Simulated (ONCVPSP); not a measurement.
**Logarithmic derivatives: cobalt, ONCV**

```
Element                 : Co (Z = 27)
Generator               : ONCVPSP 4.0.1
Type                    : optimised norm-conserving Vanderbilt (ONCV)
Functional              : BLYP
Relativity              : fully relativistic
Frozen core             : [Ar]
Valence charge          : 9
Reference configuration : 3d7 4s1.5 4p0.5
Partial waves           : 4s: rc 1.80 bohr, ncon 5, nbas 9, qcut 3.8 1/bohr, 3 projectors, debl 2.3 Ha; 4p: rc 3.25 bohr, ncon 4, nbas 8, qcut 3 1/bohr, 2 projectors, debl 1.7 Ha; 3d: rc 1.75 bohr, ncon 4, nbas 9, qcut 7.2 1/bohr, 3 projectors, debl 0.7 Ha
Local potential         : polynomial inside 1.65 bohr (lpopt 4, dvloc0 4 Ha)
Core correction         : Teter function, fcfact 3.25, rcfact 1.25
```

Open shells are filled in proportion to 2j + 1.

The phase is arctan(r·R′/R) of the radial function R(r), unwrapped; energies in Ha, scanned from -2 to 5 Ha. A pole is an energy at which the radial function vanishes at the test radius. The pseudo phase is shifted by a multiple of π to meet the all-electron one at the reference energy, and phase errors are pseudo minus all-electron; the curves can meet again beyond the range given. Levels narrower than the energy grid can be missing from the lists of poles.

| channel | radius (bohr) | reference energy (Ha) | poles, all-electron | poles, pseudo | unbroken range about the reference energy with phases within 0.05 rad | phase error 1 Ha above the reference energy (rad) |
| --- | --- | --- | --- | --- | --- | --- |
| s | 1.82 | -0.22 | 3.06 | 3.06 | the whole range | -0.000 |
| p3/2 | 3.30 | -0.06 | 0.45, 2.74 | 0.45, 2.69 | below 3.4 | -0.002 |
| p1/2 | 3.30 | -0.06 | 0.44, 2.71 | 0.44, 2.67 | below 3.4 | -0.003 |
| d5/2 | 1.78 | -0.33 | -0.04 | -0.04 | the whole range | +0.000 |
| d3/2 | 1.78 | -0.34 | -0.05 | -0.05 | the whole range | +0.000 |

Note: ghosts flagged at negative energy: s at -104.1 eV; no localised positive-energy state flagged. A true bound ghost makes a file unfit for plane-wave use.

Phases in the p3/2 channel:

| E (Ha) | all-electron | pseudo |
| --- | --- | --- |
| -1.98 | 1.382 | 1.382 |
| -1.62 | 1.355 | 1.355 |
| -1.26 | 1.313 | 1.313 |
| -0.90 | 1.237 | 1.237 |
| -0.54 | 1.040 | 1.040 |
| -0.18 | -0.123 | -0.123 |
| 0.18 | -1.369 | -1.369 |
| 0.54 | -1.617 | -1.618 |
| 0.90 | -1.826 | -1.828 |
| 1.26 | -2.745 | -2.754 |
| 1.62 | -4.338 | -4.338 |
| 1.98 | -4.565 | -4.566 |
| 2.34 | -4.652 | -4.654 |
| 2.70 | -4.707 | -4.713 |
| 3.06 | -4.757 | -4.772 |
| 3.42 | -4.819 | -4.873 |
| 3.78 | -4.944 | -5.417 |
| 4.14 | -5.640 | -7.547 |
| 4.50 | -7.472 | -7.739 |
| 4.86 | -7.694 | -7.803 |

The ONCVPSP run behind this took 11 s of wall time on one thread (processor not recorded).
